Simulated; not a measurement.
The gradient vanishes at this geometry of dimethyl telluride.

```xyz
9

C      1.5894    -0.2526    -0.0468
Te     0.0368     0.4996    -1.3639
C     -1.5746     0.2460     0.0563
H      2.0434    -1.1462    -0.4865
H      2.3424     0.5253     0.1128
H      1.1122    -0.5085     0.9060
H     -2.4895     0.5872    -0.4425
H     -1.3876     0.8609     0.9428
H     -1.6726    -0.8118     0.3216
```
Charge 0, spin multiplicity 1.

Problem. A frequency calculation with PBE/def2-TZVP with def2 ECPs, restricted follows. What does it show?

Solution. First-order saddle, 122i cm⁻¹. Modes (cm⁻¹): 122i, 117, 175, 511, 515, 766, 808, 816, 846, 1196, 1212, 1402, 1412, 1416, 1421, 2996, 3003, 3094, 3101, 3102, 3106. The lowest imaginary mode moves mainly H6, H5, H4. Stepping along it and relaxing lowers the energy by 0.036 eV: the bonds are kept (that point against this one: another conformation, C–Te–C–H torsions 61/180° against 1/61/118/120/180°), and the point group is then C2v (minimum).
